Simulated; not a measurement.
Calculated with an electronic-structure code (gas phase, PBE0-D4/def2-TZVP geometries, no zero-point term in ΔE). CCSD(T)/CBS is the MP2 limit (def2-TZVPP, def2-QZVPP) plus CCSD(T) − MP2 in def2-TZVPP, frozen cores. This one scheme is used for every species. DFT in def2-TZVPP. B3LYP here is the variant with VWN-RPA as its local correlation; programs differ in this. def2 core potentials past Kr. For Te outer-core shells are correlated without core-valence functions, which leaves a few kJ/mol of doubt a bond. One conformer a species, not always the lowest. Close contacts that the SMILES don't draw, and that count in the energies: Te···Al 2.86 Å in `[CH3][AlH][CH2][TeH]`.

`[BH2][AlH][CH3]` + `ClC[TeH]` → `[CH3][AlH][CH2][TeH]` + `BCl`  (redistribution)

| level | ΔE (kcal/mol) | difference from CCSD(T)/CBS |
| --- | --- | --- |
| PBE-D4 | -55.8 | 1.3 |
| r2SCAN-D4 | -58.5 | -1.4 |
| PBE0-D4 | -56.3 | 0.8 |
| B3LYP-D4 | -55.2 | 1.9 |
| ωB97X-V | -54.4 | 2.7 |
| ωB97M-V | -56.9 | 0.2 |
| B2PLYP | -56.2 | 0.9 |
| PBE | -54.9 | 2.2 |
| r2SCAN | -58.2 | -1.1 |
| PBE0 | -55.4 | 1.7 |
| B3LYP | -53.8 | 3.3 |
| HF/def2-TZVPP | -52.1 | 5.0 |
| MP2/def2-TZVPP | -60.2 | -3.1 |
| SCS-MP2/def2-TZVPP | -57.2 | -0.1 |
| CCSD/def2-TZVPP | -55.8 | 1.3 |
| CCSD(T)/def2-TZVPP | -57.1 | 0.0 |
| HF/def2-QZVPP | -52.0 | 5.1 |
| MP2/def2-QZVPP | -60.2 | -3.1 |
| SCS-MP2/def2-QZVPP | -57.2 | -0.1 |
| HF/CBS(def2) | -51.9 | 5.2 |
| MP2/CBS(def2) | -60.3 | -3.2 |
| CCSD/CBS(def2) | -55.9 | 1.2 |
| CCSD(T)/CBS | -57.1 | 0 |

Largest T1 diagnostic among the species: 0.012.

In def2-TZVPP, CCSD(T) changes the Hartree–Fock value by −5.0 kcal/mol (the triples alone add −1.3 kcal/mol) and MP2 changes it by −8.1 kcal/mol. The D4 term adds −1.4 kcal/mol with B3LYP and −0.8 kcal/mol with PBE0; it sums over pairs of atoms, weighted by their polarisabilities, and B3LYP, whose exchange is more repulsive, gets the larger term.

CCSD(T)/CBS has its own doubt, a few kJ/mol and more with outer-core shells, so smaller differences from it don't rank the levels.

Wall times of runs on species here (4 to 11 atoms): PBE-D4/def2-TZVPP single point (4 runs), 0.6 to 2.9 s each on 2 to 4 threads; B3LYP-D4/def2-TZVPP single point (4 runs), 0.7 to 6 s each on 2 to 4 threads; CCSD(T)/def2-QZVPP single point, 6.5 s on 2 threads; wB97M-V/def2-TZVPP single point (4 runs), 1.9 to 14 s each on 2 to 4 threads; MP2/def2-QZVPP single point (3 runs), 12 to 25 s each on 2 to 4 threads; PBE0-D4/def2-TZVP vibrational analysis (3 runs), 3.1 to 76 s each on 2 threads. The processor was Arm Neoverse V1 (where recorded). Some hosts were shared, so the times are rough. The program was a development build.
